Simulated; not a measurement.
Exchange energies: the exact (Fock) value of the Kohn-Sham orbitals and density-functional approximations, as 100 (|E| - |E exact|)/|E exact|, negative where the magnitude is too small. Species: O4+ [He] 2s2; He+ 1s1; Cu+ [Ar] 3d10; No [Rn] 5f14 7s2; H 1s1. Calculated with a radial shooting solver on a logarithmic mesh with Libxc functionals: non-relativistic Kohn-Sham, exchange-only PBE, spin-polarised, spherical densities, point nucleus. Every spin shell is full or empty, so the densities are truly spherical. Functionals are evaluated on that one density, not self-consistently.

functional,O4+,He+,Cu+,No,H
exact (hartree),-5.94318,-0.618363,-65.3992,-511.644,-0.305509
LDA,-12.69,-14.12,-5.69,-3.36,-13.98
B88,-0.13,-0.65,+0.48,+0.10,-0.37
PW91,-0.60,-1.54,+0.43,+0.08,-1.23
OPTX,-0.01,-0.42,+1.07,+2.22,-0.17
AM05,-10.02,-10.90,-5.14,-3.20,-10.75
B86b,-0.06,-0.89,+0.51,+0.02,-0.58
TPSS,+0.52,+0.13,+0.41,-0.44,+0.29
r2SCAN,-0.44,+0.12,+0.28,-0.21,+0.28
Tao-Mo,+0.69,+0.17,-0.18,-0.79,+0.39
TASK,-2.98,+0.12,-2.44,-1.63,+0.28

Timing: 5 timed runs behind this took 0.09 to 0.52 s of wall time each (median 0.12 s), on one thread (processor not recorded).
